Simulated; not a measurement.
Cost and result up the ladder for Ag(IH)I (C3H4AgIN2) (11 atoms). The state is a singlet with charge 0. Geometry: PBE-D4/def2-SVP.

```xyz
11

Ag    2.626   -0.329   -0.160
C     0.576   -0.071   -0.035
C    -1.555    0.699   -0.371
C    -1.623   -0.301    0.565
I     5.194   -0.652   -0.317
N    -0.215    0.809   -0.711
N    -0.320   -0.742    0.744
H     0.166    1.470   -1.390
H    -2.338    1.324   -0.810
H    -2.476   -0.721    1.105
H    -0.035   -1.486    1.381
```

The program on 4 threads of Intel Xeon 6975P-C on a shared host. Times are rough, and most runs start from the orbitals of an earlier one. r2SCAN0-D4/def2-TZVP serves as the yardstick here, not as an exact answer. Differences are given only for rows in sets of like size (and for xTB, whose basis is part of the method), since another set adds its own error. Binding counts from free atoms at the same level (Ag doublet, C triplet, I doublet, N quartet, H doublet; other spins of the atoms weren't run), without zero-point energy or a counterpoise term.

In the def2 sets Ag, I take a core potential; there is no spin–orbit coupling. HSE06 is defined as in plane-wave codes, on full-range PBE exchange. Correlated methods freeze 9 core orbitals; core or outer-core shells of Ag, I are correlated, in sets that lack core-valence functions. No other spin state of charge 0 was run.

Correlated methods converge slowly with the basis.

| level | functions | wall time | binding energy per atom (eV) | difference from r2SCAN0-D4/def2-TZVP (eV) | remarks |
| --- | --- | --- | --- | --- | --- |
| PBE-D4/def2-SVP | 147 | 1 s | 4.34 | – | – |
| PBE0-D4/def2-SVP | 147 | 1.6 s | 4.20 | – | – |
| PBE-D4/def2-TZVP (with forces) | 269 | 2.1 s | 4.28 | 0.28 | – |
| HSE06-D4/def2-TZVP | 269 | 3.3 s | 4.14 | 0.14 | – |
| r2SCAN-D4/def2-TZVP | 269 | 3.4 s | 4.10 | 0.10 | – |
| PBE0-D4/def2-TZVP | 269 | 3.6 s | 4.14 | 0.14 | – |
| MP2/def2-TZVP | 269 | 3.8 s | 4.06 | 0.06 | test for broken spin undecided |
| r2SCAN0-D4/def2-TZVP | 269 | 4.2 s | 4.00 | 0.00 | – |
| r2SCANh-D4/def2-TZVP | 269 | 4.4 s | 4.06 | 0.06 | – |
